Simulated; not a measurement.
Input and output for C12H14In2 (relaxed from a model of (H2In-mu-Ph)2, whose bonding it doesn't keep).

```yaml
crystal:
  periodic: [false, false, false]
  atoms:
    - {symbol: In, position_ang: [0.492059, 1.660628, 0.619333]}
    - {symbol: H, position_ang: [-0.307533, 3.086218, 0.016097]}
    - {symbol: H, position_ang: [1.145839, 1.381398, 2.202270]}
    - {symbol: C, position_ang: [1.378472, 0.419777, -1.010485]}
    - {symbol: C, position_ang: [2.100908, -0.761668, -0.695181]}
    - {symbol: C, position_ang: [2.824814, -1.458612, -1.672802]}
    - {symbol: C, position_ang: [2.834118, -0.997369, -3.000647]}
    - {symbol: C, position_ang: [2.125282, 0.162748, -3.345356]}
    - {symbol: C, position_ang: [1.408557, 0.864402, -2.358961]}
    - {symbol: In, position_ang: [-1.150712, -0.509023, -1.340630]}
    - {symbol: H, position_ang: [-0.710794, -2.143028, -1.725244]}
    - {symbol: H, position_ang: [-1.861099, 0.692666, -2.383124]}
    - {symbol: C, position_ang: [-1.553150, -0.114176, 0.819036]}
    - {symbol: C, position_ang: [-1.081267, -1.016347, 1.809268]}
    - {symbol: C, position_ang: [-1.472726, -0.899730, 3.150424]}
    - {symbol: C, position_ang: [-2.340020, 0.135470, 3.540529]}
    - {symbol: C, position_ang: [-2.818369, 1.046552, 2.587502]}
    - {symbol: C, position_ang: [-2.430832, 0.919529, 1.241152]}
    - {symbol: H, position_ang: [2.098396, -1.142679, 0.340161]}
    - {symbol: H, position_ang: [3.381439, -2.369829, -1.402814]}
    - {symbol: H, position_ang: [3.396026, -1.548058, -3.770873]}
    - {symbol: H, position_ang: [2.129677, 0.526121, -4.385158]}
    - {symbol: H, position_ang: [0.863771, 1.779891, -2.643356]}
    - {symbol: H, position_ang: [-0.393710, -1.830109, 1.522612]}
    - {symbol: H, position_ang: [-1.097232, -1.614682, 3.899351]}
    - {symbol: H, position_ang: [-2.642188, 0.232684, 4.594802]}
    - {symbol: H, position_ang: [-3.497174, 1.859487, 2.890188]}
    - {symbol: H, position_ang: [-2.822561, 1.637737, 0.501876]}
basis:
  gaussian: {orbitals: STO-3G}
hamiltonian: {xc: {name: HF}}
correlation: {method: mp2, electrons: outside_noble_gas}
accuracy: high
scf: {omitted_lower_state_checks: [starts]}
output: {forces: true}
```

```sh
$ dft run in.yaml --threads 4 --pin off --events-out ev --progress --plain --max-ram 6963MiB
```

Output, abridged:

```
Functional definition: HF
3024 factors; integrals over basis functions are off by at most 5.1e-8 eV
mean field evaluation 1: about -321709.1375 eV, gradient 2.5e1 eV
mean field evaluation 2: about -321709.6903 eV, gradient 2.5e1 eV
mean field evaluation 4: about -321712.6744 eV, gradient 1.0e0 eV
mean field evaluation 8: about -321712.6773 eV, gradient 4.4e-4 eV
mean field -321712.67726450 eV, -11822.7228247855 hartree, gradient 2.5e-8 eV, S^2 0.000000; 0 other end points of the search recorded, 0 dependent functions left out; unrestricted orbitals would lower it
mean field evaluation 16: about -321713.6911 eV, gradient 8.7e-1 eV
unrestricted determinant -321713.69297501 eV, -11822.7601514583 hartree, S^2 1.8595
58 core orbitals not correlated, not the lowest: weight in the atoms' cores, before any rotation towards them, 0.724 or more for the frozen orbitals, at most 0.208 for the correlated occupied ones
reference -321712.67726450 eV, -11822.7228247855 hartree; 34, 34 occupied and 36, 36 virtual orbitals, 3024 factors
second order -21.22396960 eV of doubles, -0.00000000 eV of singles
Total energy: -321733.90123410 eV, -11823.5027912823 hartree
Atom 0 at     0.492059     1.660628     0.619333 Å, force    -0.576601    -0.003222     0.288268 eV/Å
Atom 1 at    -0.307533     3.086218     0.016097 Å, force     0.809805    -1.288970     0.620655 eV/Å
Atom 2 at     1.145839     1.381398     2.202270 Å, force    -0.539865     0.336297    -1.484189 eV/Å
Atom 3 at     1.378472     0.419777    -1.010485 Å, force    -1.764175     1.125465     1.732600 eV/Å
Atom 4 at     2.100908    -0.761668    -0.695181 Å, force     0.166184    -0.502940     0.387003 eV/Å
Atom 5 at     2.824814    -1.458612    -1.672802 Å, force     0.400686    -0.667909     0.375077 eV/Å
Atom 6 at     2.834118    -0.997369    -3.000647 Å, force     0.334612    -0.252377    -0.575674 eV/Å
Atom 7 at     2.125282     0.162748    -3.345356 Å, force     0.055445     0.317377    -0.833454 eV/Å
Atom 8 at     1.408557     0.864402    -2.358961 Å, force    -0.305790     0.267563    -0.370379 eV/Å
Atom 9 at    -1.150712    -0.509023    -1.340630 Å, force     0.434150     0.156159    -0.400471 eV/Å
Atom 10 at    -0.710794    -2.143028    -1.725244 Å, force    -0.501581     1.504096     0.339226 eV/Å
Atom 11 at    -1.861099     0.692666    -2.383124 Å, force     0.633946    -1.201707     0.943307 eV/Å
Atom 12 at    -1.553150    -0.114176     0.819036 Å, force     1.073672     0.116234    -2.498001 eV/Å
Atom 13 at    -1.081267    -1.016347     1.809268 Å, force     0.394257    -0.475185     0.239213 eV/Å
Atom 14 at    -1.472726    -0.899730     3.150424 Å, force     0.357524    -0.659571     0.463662 eV/Å
Atom 15 at    -2.340020     0.135470     3.540529 Å, force    -0.267773     0.145202     0.623503 eV/Å
Atom 16 at    -2.818369     1.046552     2.587502 Å, force    -0.599497     0.626321     0.239452 eV/Å
Atom 17 at    -2.430832     0.919529     1.241152 Å, force    -0.147542     0.523617    -0.126865 eV/Å
Atom 18 at     2.098396    -1.142679     0.340161 Å, force     0.038902    -0.038221    -0.070199 eV/Å
Atom 19 at     3.381439    -2.369829    -1.402814 Å, force     0.005626     0.009069    -0.037261 eV/Å
Atom 20 at     3.396026    -1.548058    -3.770873 Å, force     0.010420    -0.016543    -0.012524 eV/Å
Atom 21 at     2.129677     0.526121    -4.385158 Å, force     0.020298    -0.052733     0.034809 eV/Å
Atom 22 at     0.863771     1.779891    -2.643356 Å, force     0.028657     0.006306    -0.063351 eV/Å
Atom 23 at    -0.393710    -1.830109     1.522612 Å, force    -0.028346     0.020366     0.084536 eV/Å
Atom 24 at    -1.097232    -1.614682     3.899351 Å, force    -0.028279     0.031340     0.004789 eV/Å
Atom 25 at    -2.642188     0.232684     4.594802 Å, force    -0.000711     0.000181     0.021840 eV/Å
Atom 26 at    -3.497174     1.859487     2.890188 Å, force     0.040623    -0.050649     0.024284 eV/Å
Atom 27 at    -2.822561     1.637737     0.501876 Å, force    -0.044648     0.024435     0.050144 eV/Å
Dipole moment:     0.083181    -0.113433     0.068809 e Å
Checks for a lower state left out: starts
```

Hardware: 4 threads of Arm Neoverse V1 on a shared host. Wall time 37 s, peak host memory 1.4 GiB.

Correlated methods freeze 58 core orbitals. The restricted singlet (for correlated methods, its reference) is unstable: a solution with broken spin symmetry lies lower.
